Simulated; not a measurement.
Results at the PBE0-D4/def2-TZVP geometry: HOMO energy (B3LYP/def2-TZVPP) -7.76 eV; size of the dipole moment (PBE/def2-TZVPP) 0.31 D; HOMO energy (ωB97M-V/def2-TZVPP) -10.09 eV.

(1) Which molecule gave them?
A. `O/C([SiH3])=C\Cl`
B. `C[SiH2]C1[SiH2][SiH2]1`
C. `BNCOC=C`
D. `[SiH3]C=C([SiH3])[SiH3]`

Results:

(1) D. The others give `C[SiH2]C1[SiH2][SiH2]1`: -6.17, 1.48, -8.36; `O/C([SiH3])=C\Cl`: -6.71, 0.45, -9.11; `BNCOC=C`: -6.71, 1.57, -9.19.

B3LYP here is the variant with VWN-RPA as its local correlation; programs differ in this.

Wall-clock times of runs on species here: PBE0-D4/def2-TZVP relaxation (4 runs), 10 to 25 s each. They ran on 2 to 4 threads of various AMD EPYC and Intel Xeon processors, plus one NVIDIA H100 GPU for 2 of the runs. Shared hosts and GPUs; development build.
